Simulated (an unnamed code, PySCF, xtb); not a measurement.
Potential energy curve for SMILES Cl[Si](Cl)(Cl)O[Si](Cl)(Cl)Cl, singlet. The Si1–Cl9 bond (Si1 also carries Cl, Cl, O; Cl9 carries nothing else) is pulled apart rigidly from the PBE0/def2-TZVP optimised geometry.

- RKS-PBE = restricted PBE/cc-pVDZ in the unnamed code
- UMP2 = unnamed code with MP2 on UHF/cc-pVDZ, frozen core
- RKS-B3LYP/6-311+G** = restricted B3LYP/6-311+G**, spherical d (PySCF)
- GFN1-xTB (xtb)

Energies are in kJ/mol, each relative to the lowest point of its own curve near equilibrium.

| R / Å | RKS-PBE | UMP2 | RKS-B3LYP/6-311+G** | GFN1-xTB |
|---|---|---|---|---|
| 1.67 | 267.9 | 265.8 | ___ | 284.8 |
| 1.77 | 125.8 | 121.2 | 105.7 | 114.2 |
| 1.89 | 36.5 | 32.0 | 26.7 | 24.4 |
| 1.96 | 11.7 | ___ | 6.7 | ___ |
| 2.02 | 1.6 | 0.0 | 0.0 | 0.0 |
| 2.10 | 0.0 | 1.1 | ___ | 4.7 |
| 2.14 | 3.0 | 5.7 | 6.5 | 10.5 |
| 2.26 | 22.7 | 30.7 | 29.5 | 36.5 |
| 2.47 | ___ | 96.1 | 87.7 | 98.2 |
| 2.67 | 137.3 | 165.8 | 148.5 | 163.0 |
| 2.98 | 222.9 | 310.4 | 235.3 | 257.0 |
| 3.31 | 296.1 | ___ | 310.4 | 338.0 |
| 3.75 | 365.4 | 427.6 | 383.7 | 413.1 |
| 4.29 | 417.8 | 439.0 | 441.0 | 465.2 |
| 4.93 | 450.3 | 441.5 | 479.0 | 493.6 |
| 5.88 | 469.7 | 442.2 | 505.3 | 507.3 |

Task: Fill in the missing entries.

Result: 
- 1.67, RKS-B3LYP/6-311+G**: 237.1
- 1.96, UMP2: 8.5
- 1.96, GFN1-xTB: 4.9
- 2.10, RKS-B3LYP/6-311+G**: 2.0
- 2.47, RKS-PBE: 77.8
- 3.31, UMP2: 392.0

The restricted form behind RKS-PBE, RKS-B3LYP/6-311+G** keeps the bonding electrons paired and can't separate into open-shell fragments. The unrestricted determinant behind UMP2 is spin-contaminated at 2.98 to 5.88 Å (<S²> up to 1.0, against 0.00 for a pure singlet).
